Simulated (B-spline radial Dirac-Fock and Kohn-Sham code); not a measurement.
**Atomic SCF run for Cm⁺**

ΔSCF core binding energies without Breit or QED terms, calculated with a B-spline atomic structure program. Keys: rel is the Hamiltonian (dirac, or spin-free x2c and nr, where L3 and M5 stand for the whole 2p and 3d shells), method is hf or an exchange,correlation pair (spin-unpolarised, also for the hole states), nuc the nuclear model, radius_factor scales its radius, rmax is the box in bohr, h the logarithmic mesh step, order the B-spline order, points the quadrature points per cell, c_factor scales the speed of light, and damp, ndamp, maxit and tol steer the iteration. The run stops when the commutator error falls below 10·tol·max(1, Z/10), or the numerical noise floor, and the energy has settled to about 1e-8 Ha; the virial ratio is −V/T.

Input (task.json):

```json
{"items": [{"Z": 96, "q": 1, "cfg": [[1, 0, 2], [2, 0, 2], [2, 1, 6], [3, 0, 2], [3, 1, 6], [3, 2, 10], [4, 0, 2], [4, 1, 6], [4, 2, 10], [4, 3, 14], [5, 0, 2], [5, 1, 6], [5, 2, 10], [5, 3, 7], [6, 0, 2], [6, 1, 6], [7, 0, 2]], "A": 247, "rrms": 5.8153, "do": "settings", "holes": ["K", "L3", "M5"],
  "settings": [{"rel": "dirac", "method": "hf", "nuc": "fermi", "radius_factor": 1.0, "rmax": 45.0, "h": 0.3, "order": 8, "points": 10, "c_factor": 1.0, "maxit": 60, "damp": 0.2, "ndamp": 3, "tol": 1e-08}]}]}
```

Command: `python xray2_run.py task.json out`

Ground-state iterations:

```
iter   energy (Ha)        error
   1   -31303.22337670  4.36e+00
   2   -31316.54211709  6.32e-01
   3   -31321.92942430  3.31e-01
   4   -31323.37374821  1.98e-01
   5   -31323.06582811  2.25e-01
   6   -31324.31879741  1.78e-02
   7   -31324.32453948  4.19e-03
   8   -31324.32497141  1.09e-03
   9   -31324.32499625  3.12e-04
  10   -31324.32499831  2.75e-05
  11   -31324.32499833  8.73e-06
  12   -31324.32499834  3.87e-07
```

The ground state converged in 12 iterations, with total energy -31324.32500 Ha, virial ratio 1.79877 and highest orbital energy -12.09 eV. ΔSCF binding energies: K (1s) 129102.9 eV, L3 (2p3/2) 19054.4 eV, M5 (3d5/2) 4036.1 eV.
